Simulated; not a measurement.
Species: Zn III. Configuration: [Ne] 3s2 3p5 3d10 4f1 (not the ground configuration). Method: Dirac Kohn-Sham, PBE, spin-unpolarised, spherical densities, point nucleus; open shells fill j = l - 1/2 first; computed with a radial shooting solver on a logarithmic mesh with Libxc functionals.

Spin-orbit splittings of the eigenvalues, e(l+1/2) - e(l-1/2), with zeta = 2 splitting/(2l+1) and mean radii in bohr:

[
 {"shell": "2p", "occ.": "6", "splitting (eV)": "23.92", "zeta (eV)": "15.95", "<r> j=l-1/2": "0.1958", "<r> j=l+1/2": "0.1992"},
 {"shell": "3p", "occ.": "5", "splitting (eV)": "3.120", "zeta (eV)": "2.080", "<r> j=l-1/2": "0.6983", "<r> j=l+1/2": "0.7085"},
 {"shell": "3d", "occ.": "10", "splitting (eV)": "0.3982", "zeta (eV)": "0.1593", "<r> j=l-1/2": "0.8133", "<r> j=l+1/2": "0.8182"},
 {"shell": "4f", "occ.": "1", "splitting (eV)": "0.0001055", "zeta (eV)": "0.00003014", "<r> j=l-1/2": "5.866", "<r> j=l+1/2": "5.867"}
]

Timing: the calculation behind this took 0.11 s (wall time) on one thread (processor not recorded).
